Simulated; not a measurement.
Reaction (substitution at a C–Sb bond): `[CH3][Sb]([CH3])[SH]` + `[OH][Ga]([OH])[Br]` → `C[O][Ga]([OH])[Br]` + `[CH3][SbH][SH]`

Computed with an electronic-structure code on PBE0-D4/def2-TZVP structures; ΔE is electronic, products minus reactants. CCSD(T)/CBS is the MP2 limit (def2-TZVPP, def2-QZVPP) plus CCSD(T) − MP2 in def2-TZVPP, frozen cores. DFT in def2-TZVPP. B3LYP here is the variant with VWN-RPA as its local correlation; programs differ in this. def2 core potentials past Kr. For Br, Ga, Sb outer-core shells are correlated without core-valence functions, which leaves a few kJ/mol of doubt a bond. Scalar relativity is left out up to krypton. Each species was taken in one conformer, which may not be the lowest.

`[CH3][Sb]([CH3])[SH]`:

Z-matrix (Å, degrees):
```
C
Sb 1 2.152
H 1 1.092 2 109.2
H 1 1.090 2 109.9 3 -120.2
H 1 1.090 2 109.4 3 119.5
C 2 2.152 1 94.0 3 71.3
S 2 2.433 1 95.0 3 166.7
H 6 1.092 2 109.2 1 -71.3
H 6 1.090 2 109.9 1 48.9
H 6 1.090 2 109.4 1 169.2
H 7 1.342 2 94.2 1 133.0
```

`[OH][Ga]([OH])[Br]`:

Z-matrix (Å, degrees):
```
Ga
O 1 1.767
Br 1 2.265 2 119.2
O 1 1.773 2 119.0 3 180.0
H 2 0.961 1 112.4 3 -180.0
H 4 0.960 1 113.7 2 180.0
```

`C[O][Ga]([OH])[Br]`:

Cartesian coordinates in Å:
```
C 1.536 -0.422 -0.066
O 0.402 0.075 0.607
Ga -1.191 0.273 -0.131
O -2.516 0.911 0.850
Br -1.556 -0.273 -2.298
H 2.335 0.326 -0.036
H 1.893 -1.326 0.438
H 1.339 -0.670 -1.115
H -2.241 1.105 1.750
```

`[CH3][SbH][SH]`:

Cartesian coordinates in Å:
```
C -0.334 0.504 -0.989
Sb 0.553 -1.286 -0.181
S 1.597 -0.266 1.760
H 0.461 1.134 -1.388
H -0.879 1.045 -0.218
H -1.016 0.229 -1.796
H -0.886 -1.750 0.629
H 0.504 0.390 2.184
```

```
             level  ΔE (kJ/mol)  difference from CCSD(T)/CBS
            PBE-D4         87.5                        -10.2
           PBE0-D4         88.2                         -9.5
          B3LYP-D4         83.7                        -14.0
            B2PLYP         87.9                         -9.8
               PBE         85.9                        -11.8
            r2SCAN         89.2                         -8.5
              PBE0         86.8                        -10.9
     HF/def2-TZVPP         72.9                        -24.8
    MP2/def2-TZVPP        102.4                          4.7
SCS-MP2/def2-TZVPP         93.6                         -4.1
CCSD(T)/def2-TZVPP         90.4                         -7.3
    MP2/def2-QZVPP        106.8                          9.1
SCS-MP2/def2-QZVPP         97.9                          0.2
      HF/CBS(def2)         73.5                        -24.2
     MP2/CBS(def2)        109.8                         12.1
    CCSD/CBS(def2)         95.5                         -2.2
       CCSD(T)/CBS         97.7                            0
```

Largest T1 diagnostic among the species: 0.012.

In def2-TZVPP, CCSD(T) changes the Hartree–Fock value by +17.5 kJ/mol (the triples alone add +2.2 kJ/mol) and MP2 changes it by +29.5 kJ/mol.

CCSD(T)/CBS has its own doubt, a few kJ/mol and more with outer-core shells, so smaller differences from it don't rank the levels.

Wall-clock times of runs on species here (6 to 11 atoms): PBE-D4/def2-TZVPP single point (4 runs), 0.7 to 7 s each on 2 to 4 threads; PBE0-D4/def2-TZVPP single point (4 runs), 0.9 to 11 s each on 2 to 4 threads; B3LYP-D4/def2-TZVPP single point (4 runs), 1.2 to 17 s each on 2 to 4 threads; PBE0-D4/def2-TZVP relaxation (4 runs), 7 to 34 s each on 2 to 4 threads, plus one NVIDIA H100 GPU for one of the runs; CCSD(T)/def2-TZVPP single point (4 runs), 6.5 s to 3.7 min each on 2 to 4 threads, plus one NVIDIA H100 GPU for one of the runs; PBE0-D4/def2-TZVP vibrational analysis (3 runs), 27 s to 9.2 min each on 2 to 4 threads, plus one NVIDIA H100 GPU for one of the runs. They ran on AMD EPYC 9R45 or Arm Neoverse V1 (where recorded). Some hosts and some GPUs were shared with other jobs. The program was a development build.
